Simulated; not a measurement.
All-electron atom: V4+ in [Ar] 3d1. All-electron calculation, Dirac Kohn-Sham, LDA (Slater exchange, Perdew-Zunger correlation), spin-unpolarised, spherical densities, point nucleus; open shells fill j = l - 1/2 first. Program: a radial shooting solver on a logarithmic mesh with Libxc functionals.

Radial electron density D(r) = 4 pi r^2 rho(r):

```
   r/bohr * D(r) (the largest magnitude, 29.6, reaches the edge; | marks zero)
 0.002183 |*
  0.00282 |*
 0.003642 | *
 0.004705 |   *
 0.006127 |     *
 0.007914 |        *
  0.01022 |            *
  0.01321 |                  *
  0.01706 |                         *
  0.02204 |                                  *
  0.02869 |                                          *
  0.03706 |                                                *
  0.04788 |                                                  *
  0.06185 |                                               *
  0.07989 |                                         *
   0.1032 |                                      *
   0.1344 |                                          *
   0.1736 |                                                   *
   0.2242 |                                                      *
   0.2896 |                                            *
   0.3741 |                           *
   0.4833 |                *
   0.6243 |                 *
   0.8129 |                    *
     1.05 |               *
    1.356 |       *
    1.752 | *
    2.263 *
    2.924 *
    3.807 *
```

D(r) has 3 maxima, at r = 0.0460, 0.214, 0.800 bohr, and minima at 0.103, 0.532 bohr, inside which lie 2.13, 10.44 electrons.

The calculation behind this needed 0.09 s (wall time) on one thread (processor not recorded).
